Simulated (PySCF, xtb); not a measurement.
Si(F)2(Me)2 (C₂H₆F₂Si), SMILES C[Si](C)(F)F.

Harmonic wavenumbers (cm⁻¹) from GFN2-xTB run with xtb at its own minimum, in rising order: 71, 83, 157, 160, 203, 250, 251, 657, 780, 797, 803, 805, 856, 889, 893, 1382, 1384, 1468, 1471, 1472, 1474, 3034, 3037, 3046, 3049, 3051, 3053.

Q: What does ωB97X-D3(BJ)/def2-SVP in PySCF give at its own minimum? (Estimate from the structure and the level; the computed values follow.)

A: 126, 141, 191, 204, 245, 314, 320, 652, 702, 747, 793, 809, 836, 924, 968, 1297, 1297, 1432, 1434, 1441, 1443, 3073, 3074, 3175, 3176, 3181, 3181. Paired by order, the mean absolute difference is 57 cm⁻¹ and the zero-point energies are 49.4 and 50.3 kcal/mol.
